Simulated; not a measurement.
`CN([SiH2]O)[SiH](O)F` + `B1C=C1` → `CC1=CB1` + `O[SiH2]N[SiH](O)F`  (formal exchange of groups at a C–N bond)

Program: an electronic-structure code. Geometries: PBE0-D4/def2-TZVP. ΔE: electronic, gas phase. CCSD(T)/CBS adds triple-zeta CCSD(T) − MP2 to the extrapolated MP2 energy (def2 sets, frozen cores). This one scheme is used for every species. Functionals use def2-TZVPP. One conformer a species, not always the lowest.

| level | ΔE (eV) |
| --- | --- |
| ωB97X-V | -0.66 |
| PBE | -0.76 |
| PBE0 | -0.75 |
| HF/def2-QZVPP | -0.77 |

(1) What does CCSD(T)/CBS give? (Best estimate.)

Largest T1 diagnostic among the species: 0.011.

## Answers

(1) The calculation gave: -0.67 eV. The listed levels differ from it by 0.01, -0.09, -0.08, -0.10 eV.

In def2-TZVPP, CCSD(T) changes the Hartree–Fock value by +0.12 eV (the triples alone add +0.02 eV) and MP2 changes it by +0.08 eV. The D4 term adds +0.09 eV with B3LYP and +0.05 eV with PBE0; it sums over pairs of atoms, weighted by their polarisabilities, and B3LYP, whose exchange is more repulsive, gets the larger term.

B3LYP here is the variant with VWN-RPA as its local correlation; programs differ in this.

CCSD(T)/CBS has its own doubt, a few kJ/mol and more with outer-core shells, so smaller differences from it don't rank the levels.

Wall-clock times of runs on species here (6 to 15 atoms): PBE0-D4/def2-TZVPP single point (4 runs), 0.85 to 14 s each on 2 threads, plus one NVIDIA H100 GPU for 2 of the runs; CCSD(T)/def2-QZVPP single point, 4.5 min on 2 threads. They ran on various AMD EPYC and Arm Neoverse processors. The hosts and some GPUs were shared, and the program was a development build.
